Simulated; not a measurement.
Reactions of AlH₃O, SMILES `[OH][AlH2]`.

Program: an electronic-structure code. Geometries: PBE0-D4/def2-TZVP. ΔE: electronic, gas phase. CBS: MP2 limit from def2 TZ/QZ plus the TZ coupled-cluster correction, frozen cores. Small cases extrapolate CCSD(T) itself. Double bonds are as drawn, so ΔE can hold a change between cis and trans. No spin–orbit coupling; open shells (•) take unrestricted orbitals. Each species was taken in one conformer, which may not be the lowest.

Order these by ΔE at CCSD(T)/CBS, lowest first. (An estimate is asked.)
A. `[OH][AlH2]` + `COCCOC=O` → `CO[CH2][AlH][OH]` + `COC=O`
B. `[OH][AlH2]` + `BOB(F)S` → `B[O][AlH][OH]` + `FBS`
C. `[OH][AlH2]` + `CC1=C[SiH]1F` → `CC1=C[SiH]1[AlH2]` + `OF`
D. `[OH][AlH2]` + `F[C](F)F`• → `[O][AlH2]`• + `FC(F)F`
E. `[OH][AlH2]` + `CSB(F)Cl` → `[CH3][AlH][OH]` + `FB(S)Cl`
F. `[OH][AlH2]` + H• → `[O][AlH2]`• + H₂
G. `[OH][AlH2]` + `[SiH3]C1CCC1` → `[OH][AlH][SiH3]` + `C1CCC1`
H. `[OH][AlH2]` + `O=C/C=C\O` → `O=C/C=[CH]/[AlH2]` + `OO`

E (-52.3 kJ/mol), B (-43.6 kJ/mol), G (-12.6 kJ/mol), A (-1.4 kJ/mol), D (+57.7 kJ/mol), F (+76.3 kJ/mol), H (+462.1 kJ/mol), C (+700.4 kJ/mol).

Largest T1 diagnostic: 0.018, for `[O][AlH2]`•.

Extrapolated directly: `[OH][AlH2]` + H• → `[O][AlH2]`• + H₂.

Wall times of runs on species here: PBE0-D4/def2-TZVP vibrational analysis (22 runs), 0.15 s to 5.5 min each. They ran on 2 to 4 threads of various AMD EPYC, Arm Neoverse and Intel Xeon processors (where recorded). Some shared hosts; development build.
